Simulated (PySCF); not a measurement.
Molecule: `C[O][GeH2][SiH2]P`, CH$_{9}$GeOPSi.

Mapped SMILES: `[CH3:1][O:2][GeH2:3][SiH2:4][PH2:5]`. Hydrogens are named by the atom that carries them.

Geometry PBE0-D3(BJ)/def2-SVP throughout; GIAO in PySCF, gas phase, one conformer, non-relativistic; equivalent atoms averaged; basis pcSseg-1.

**Question.** How do the absolute shieldings σ depend on the functional? (ppm; last column core-seconds on shared hosts with different chips, so compare them loosely)

**Answer.** 
```tsv
functional	kind	C1	O2	Ge3	Si4	P5	H(Ge3)	H(Si4)	H(C1)	H(P5)	core-s
HF	Hartree–Fock	140.3	385.2	1552.6	466.9	631.0	27.11	27.75	28.44	30.05	9.4
LDA	LDA	120.4	330.7	1252.8	409.6	600.1	25.18	26.19	27.03	28.95	18
PBE	GGA	121.0	323.1	1300.9	420.0	595.3	25.91	26.77	27.48	29.43	21
BLYP	GGA	115.5	316.1	1281.3	402.7	571.2	26.17	27.04	27.62	29.69	22
BP86	GGA	120.3	322.7	1292.7	416.6	591.4	25.94	26.84	27.54	29.49	21
OPBE	GGA	128.9	325.2	1330.6	441.4	612.7	26.10	26.87	27.63	29.43	22
KT2	GGA	124.8	323.7	1362.4	447.1	616.0	25.92	26.80	27.49	29.42	21
KT3	GGA	125.4	319.2	1366.3	444.3	605.4	26.35	27.12	27.71	29.65	21
B97-D	GGA	120.9	320.0	1303.7	422.3	585.9	26.21	27.13	27.71	29.68	21
B3LYP	global hybrid	121.5	335.5	1336.1	415.8	586.0	26.33	27.16	27.79	29.73	16
PBE0	global hybrid	127.7	345.1	1369.2	434.9	611.2	26.17	26.98	27.73	29.52	16
mPW1PW91	global hybrid	126.8	343.8	1362.7	431.4	606.2	26.24	27.06	27.79	29.59	16
WP04	global hybrid	114.7	317.2	1325.3	397.9	545.6	27.10	27.86	28.21	30.13	21
B97-2	global hybrid	127.2	339.5	1363.7	435.5	605.5	26.34	27.16	27.84	29.64	22
BHandHLYP	global hybrid	129.0	358.2	1418.9	434.5	603.8	26.60	27.36	28.01	29.81	20
CAM-B3LYP	range-separated hybrid	125.6	351.9	1353.5	424.1	597.0	26.31	27.16	27.78	29.70	29
wB97X-D	range-separated hybrid	127.9	350.9	1369.8	435.6	608.3	26.36	27.16	27.88	29.69	28
LC-wPBE	range-separated hybrid	133.0	366.3	1372.9	443.1	619.8	26.37	27.21	27.88	29.65	40
```

**Question.** Which nucleus moves most, in ppm?

**Answer.** Ge3 (germanium bonded to O, Si, 2 H): from 1252.8 ppm with LDA to 1552.6 ppm with HF. The smallest spread is 1.18 ppm, at H(P5). Proton shifts span only some 12 ppm, so a few tenths of a ppm matter as much there as several ppm in carbon.

Relativistic effects, spin–orbit coupling among them, are left out; they matter for Ge and for the light atoms bonded to it.
